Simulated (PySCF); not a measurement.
Spinor energies of Np⁸¹⁺ (neptunium, charge +81)

Start: [Ne] 3s2. Calculated with PySCF 2.14 in an uncontracted even-tempered set (17 s from 12 bohr⁻², ratio 2.6; 15 p from 15 bohr⁻², ratio 2.6; 6 d from 16 bohr⁻², ratio 2.8; 4 f from 210 bohr⁻², ratio 2.8): generalised Hartree-Fock with the X2C-1e Hamiltonian and a Gaussian nucleus; spin-orbit coupling (SO) screened by Boettger's factors.

```tsv
spinor shell	electrons	ε, screened SO (eV)	weight of nominal j (screened SO)	rms radius, screened SO (bohr)
1s1/2	2	-127550.0	1.000	0.0150
2s1/2	2	-30317.4	1.000	0.0600
2p1/2	2	-29589.8	1.000	0.0502
2p3/2	4	-25441.5	1.000	0.0594
3s1/2	2	-12332.1	1.000	0.145
```

| quantity | screened SO |
| --- | --- |
| E (hartree) | -19534.14569 |
| M_J | 0 |
| ⟨J²⟩ | 0.000 |
| ⟨L²⟩ | 0.102 |
| ⟨S²⟩ | 0.102 |

Breit and QED terms are absent; they matter most for the inner s and p1/2 levels.

Densities and radii are taken from the X2C orbitals without a picture-change correction, which distorts them close to the nucleus.
